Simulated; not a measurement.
Pa30+, 61 electrons, occupied as [Kr] 4d10 4f14 5s1.

Calculated with a radial shooting solver on a logarithmic mesh with Libxc functionals: scalar-relativistic Kohn-Sham, r2SCAN, spin-polarised, spherical densities, finite nucleus; open shells are filled with parallel spins first (spin-orbit coupling, left out, can overturn this in heavy ions); meta-GGA in the generalised Kohn-Sham scheme; Fermi nuclear charge, rms radius 5.6995 fm.

Energy parts (eV):
part                       energy
total                  -729001.42
kinetic                 854074.23
electron-nucleus      -1788598.39
Hartree                 217239.61
exchange-correlation    -11716.87

Orbitals (lengths in bohr, moments of r in powers of bohr; <r^-3> diverges for s and p1/2; r(90%) holds 90 % of the orbital's charge):
orbital  occ.  eigenvalue (eV)  r(90%)       <r^4>  <r^-3>      <r^2>
1s up       1        -113894.5  0.0257   2.079e-07       -  0.0002701
1s down     1        -113894.1  0.0257   2.079e-07       -  0.0002701
2s up       1        -21941.54  0.0909  0.00002856       -   0.004037
2s down     1        -21941.30  0.0909  0.00002856       -   0.004037
2p up       3        -18448.11  0.0885  0.00002570   45410   0.003588
2p down     3        -18447.87  0.0885  0.00002570   45410   0.003588
3s up       1        -6154.015   0.220    0.001001       -    0.02576
3s down     1        -6153.748   0.220    0.001001       -    0.02576
3p up       3        -5176.734   0.230    0.001183   11030    0.02749
3p down     3        -5176.457   0.230    0.001183   11030    0.02749
3d up       5        -4313.079   0.216   0.0009113    1236    0.02287
3d down     5        -4312.777   0.216   0.0009112    1236    0.02287
4s up       1        -2162.521   0.461     0.01970       -     0.1178
4s down     1        -2161.796   0.461     0.01967       -     0.1177
4p up       3        -1838.515   0.498     0.02654    2944     0.1356
4p down     3        -1837.731   0.498     0.02644    2945     0.1354
4d up       5        -1506.187   0.525     0.03203   304.7     0.1456
4d down     5        -1505.229   0.524     0.03182   305.1     0.1453
4f up       7        -1154.679   0.531     0.03282   69.52     0.1393
4f down     7        -1153.669   0.530     0.03249   69.70     0.1387
5s up       1        -1026.408   0.865      0.2499       -     0.4301
5s down     0        -1020.650   0.865      0.2496       -     0.4295

The highest occupied level is 5s up at -1026.4 eV. The electron density at the nucleus is 6.291e+06 e/bohr^3 (large components only). The density falls to 0.001 e/bohr^3 at r = 1.27 bohr. For comparison, the ionisation energy in NIST's Atomic Spectra Database is 1060 eV (theoretical). In exact Kohn-Sham theory the highest level is minus the ionisation energy, but local and semilocal functionals leave it too shallow, through self-interaction and a potential that decays too fast; potentials with the right tail come closer.

Time and hardware: the calculation behind this needed 0.23 s of wall time on one thread (processor not recorded).
